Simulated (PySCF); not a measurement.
**Magnetisability: `C1(C#N)=C[C@@H](CCl)C1=S`, C₆H₄ClNS**

Molfile (atoms numbered from 1):
```
C6H4ClNS
     RDKit          3D

 13 13  0  0  0  0  0  0  0  0999 V2000
    3.7027   -0.6685    1.1759 N   0  0  0  0  0  0  0  0  0  0  0  0
    2.6704   -0.4096    0.7499 C   0  0  0  0  0  0  0  0  0  0  0  0
    1.4019   -0.0790    0.2529 C   0  0  0  0  0  0  0  0  0  0  0  0
    0.6504   -0.4820   -0.8014 C   0  0  0  0  0  0  0  0  0  0  0  0
   -0.5005    0.4460   -0.4795 C   0  0  1  0  0  0  0  0  0  0  0  0
   -1.8250   -0.1978   -0.1150 C   0  0  0  0  0  0  0  0  0  0  0  0
   -2.5863   -0.8978   -1.5723 Cl  0  0  0  0  0  0  0  0  0  0  0  0
    0.3747    0.8607    0.7167 C   0  0  0  0  0  0  0  0  0  0  0  0
    0.1805    1.8565    1.9598 S   0  0  0  0  0  0  0  0  0  0  0  0
    0.7885   -1.2027   -1.5843 H   0  0  0  0  0  0  0  0  0  0  0  0
   -0.6598    1.2416   -1.2110 H   0  0  0  0  0  0  0  0  0  0  0  0
   -1.6890   -1.0104    0.5993 H   0  0  0  0  0  0  0  0  0  0  0  0
   -2.5129    0.5436    0.2913 H   0  0  0  0  0  0  0  0  0  0  0  0
  1  2  3  0
  2  3  1  0
  3  4  2  0
  4  5  1  0
  5  6  1  0
  6  7  1  0
  5  8  1  0
  8  9  2  0
  8  3  1  0
  4 10  1  0
  5 11  1  6
  6 12  1  0
  6 13  1  0
M  END
```

Computed with PySCF, GIAO wB97X-D/pcSseg-1 magnetisability, rotational g tensor and spin-rotation constants, non-relativistic, gas phase. Geometry: GFN2-xTB.

What are the magnetisability and the molar susceptibility?

Isotropic -1294 × 10⁻³⁰ J/T², or -77.9 × 10⁻⁶ cm³/mol; principal values -1534, -1366, -982 × 10⁻³⁰ J/T², anisotropy 490 × 10⁻³⁰ J/T² (root of half the summed squared differences of the principal values). The susceptibility is in cgs units.

Split it along the inertial axes a, b, c into diamagnetic and paramagnetic parts about the centre of mass, with the quadrupole moment.


| axis | χ (10⁻⁶ cm³/mol) | diamagnetic (10⁻⁶ cm³/mol) | paramagnetic (10⁻⁶ cm³/mol) | summed x² of all electrons (Å²) | quadrupole Θ (D Å) |
| --- | --- | --- | --- | --- | --- |
| a | -81.6 | -710.4 | 628.8 | 388.9 | -21.41 |
| b | -61.0 | -1752.0 | 1690.9 | 143.4 | +8.24 |
| c | -91.2 | -2258.4 | 2167.2 | 24.0 | +13.17 |

Anisotropies 2χaa − χbb − χcc = -11.0 and 2χbb − χaa − χcc = +50.7 × 10⁻⁶ cm³/mol. Θ is traceless in Buckingham's convention.

And the rotational g tensor?


```tsv
axis	rotational constant (GHz)	g	nuclear part	electronic part
a	1.8880	-0.0309	0.5269	-0.5577
b	0.6642	-0.0227	0.5050	-0.5277
c	0.5075	-0.0109	0.5058	-0.5167
```
Asymmetric top; isotopes 12C, 35Cl, 1H, 14N, 32S; no vibrational averaging.

Cost: the PySCF run behind this (13 atoms in its input) took 92 s (wall time) on one thread of Arm Neoverse N1, with a peak memory of 0.89 GiB. The host was shared with other jobs.
